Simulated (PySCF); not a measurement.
Dipole moment (D) of eight compounds of closed-shell metals: PBE beside HF, computed with PySCF for isolated molecules in the bases named; differences from unrounded values. The eight are the first of their class met in an unordered collection, after screening for sound electronic states; none was chosen by its value, except that the dipole had to exceed 0.05 D. Each molecule has one DFT geometry for both levels.

```tsv
molecule	basis	HF
Al(H)(OH)2(MeCN) (C2H6AlNO2), SMILES CC#N.[OH][AlH][OH] (of its parts, which are bonded in the computed structure), neutral, multiplicity 1	def2-TZVP	7.88
Ga(Cl)2(SeH) (Cl₂GaHSe), SMILES [Cl][Ga]([Cl])[SeH]	def2-TZVP	1.58
Zn(NH2)(GeH3) (GeH5NZn), SMILES [NH2][Zn][GeH3]	def2-TZVPD	1.25
Al(F)(Et)(NH2) (C₂H₇AlFN), SMILES C[CH2][Al]([NH2])[F]	def2-TZVP	2.20
C₃H₉BeN, SMILES [CH3][Be][N](C)C	def2-TZVP	0.63
Al(GeH3)(OH)2 (AlGeH5O2), SMILES [Al]([GeH3])([OH])[OH]	def2-TZVP	2.93
Zn(SeH)2 (H₂Se₂Zn), SMILES [SeH][Zn][SeH]	def2-TZVPD	0.66
Al(F)(Me)(vinyl) (C3H6AlF), SMILES C=[CH][Al]([CH3])[F]	def2-TZVP	2.21
```

### Question
Estimate the PBE values and say how PBE differs from HF over the set. (Estimate from the structure and the level; the computed values follow.)

### Answer

```json
[
 {"molecule": "Al(H)(OH)2(MeCN) (C2H6AlNO2), SMILES CC#N.[OH][AlH][OH] (of its parts, which are bonded in the computed structure), neutral, multiplicity 1", "PBE": "7.36", "difference": "-0.53"},
 {"molecule": "Ga(Cl)2(SeH) (Cl₂GaHSe), SMILES [Cl][Ga]([Cl])[SeH]", "PBE": "1.65", "difference": "0.07"},
 {"molecule": "Zn(NH2)(GeH3) (GeH5NZn), SMILES [NH2][Zn][GeH3]", "PBE": "1.07", "difference": "-0.17"},
 {"molecule": "Al(F)(Et)(NH2) (C₂H₇AlFN), SMILES C[CH2][Al]([NH2])[F]", "PBE": "2.18", "difference": "-0.02"},
 {"molecule": "C₃H₉BeN, SMILES [CH3][Be][N](C)C", "PBE": "0.71", "difference": "0.08"},
 {"molecule": "Al(GeH3)(OH)2 (AlGeH5O2), SMILES [Al]([GeH3])([OH])[OH]", "PBE": "2.53", "difference": "-0.40"},
 {"molecule": "Zn(SeH)2 (H₂Se₂Zn), SMILES [SeH][Zn][SeH]", "PBE": "0.56", "difference": "-0.11"},
 {"molecule": "Al(F)(Me)(vinyl) (C3H6AlF), SMILES C=[CH][Al]([CH3])[F]", "PBE": "2.02", "difference": "-0.19"}
]
```
PBE lies below HF in 6 and above it in 2 of the eight; the mean signed difference is -0.16 and the largest -0.53 D.
